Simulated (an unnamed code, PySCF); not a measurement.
Gas-phase reaction 2 R1 → P1, each structure at its B3LYP-D3(BJ)/def2-TZVP stationary point, reached from a drawn start (curvature not checked).
P1, Cl4 (SMILES ClCl.ClCl) (charge 0, multiplicity 1):
| atom | x (Å) | y (Å) | z (Å) |
|---|---|---|---|
| Cl | -2.2266 | 0.0000 | -1.0069 |
| Cl | -2.2266 | 0.0000 | 1.0069 |
| Cl | 1.2192 | 0.0000 | 0.0000 |
| Cl | 3.2340 | 0.0000 | 0.0000 |
R1: Cl2 (SMILES ClCl), charge 0, multiplicity 1.

| level | reaction energy (kcal/mol) | minus CCSD(T)/aug-cc-pV(Q+d)Z |
|---|---|---|
| PBE-D3(BJ)/def2-TZVPPD | -1.44 | -0.13 |
| PBE-D4/def2-TZVPPD | -1.54 | -0.23 |
| BLYP/def2-TZVPPD | 0.52 | 1.82 |
| r2SCAN-D3(BJ)/def2-TZVPPD | -1.34 | -0.04 |
| r2SCAN-D4/def2-TZVPPD | -1.31 | -0.01 |
| B3LYP/def2-TZVPPD | 0.22 | 1.52 |
| PBE0-D3(BJ)/def2-TZVPPD | -1.26 | 0.04 |
| PBE0-D4/def2-TZVPPD | -1.28 | 0.02 |
| BHLYP/def2-TZVPPD | -0.03 | 1.27 |
| B2PLYP-D3(BJ)/def2-TZVPPD | -1.38 | -0.08 |
| B2PLYP-D4/def2-TZVPPD | -1.30 | 0.00 |
| MP2/aug-cc-pV(D+d)Z | -1.72 | -0.42 |
| CCSD(T)/aug-cc-pV(T+d)Z | -1.35 | -0.05 |
| CCSD(T)/aug-cc-pV(Q+d)Z | -1.30 | 0.00 |

 The comparison column counts from a level with limits of its own.

P less R. No zero-point or thermal terms. One arrangement of each flexible species, with no search for the lowest. No counterpoise correction.

Cores are frozen in the correlated methods.

Codes used: the unnamed code with Gaussian orbitals; PySCF for the D3/D4 terms. No computed number here is a measurement.
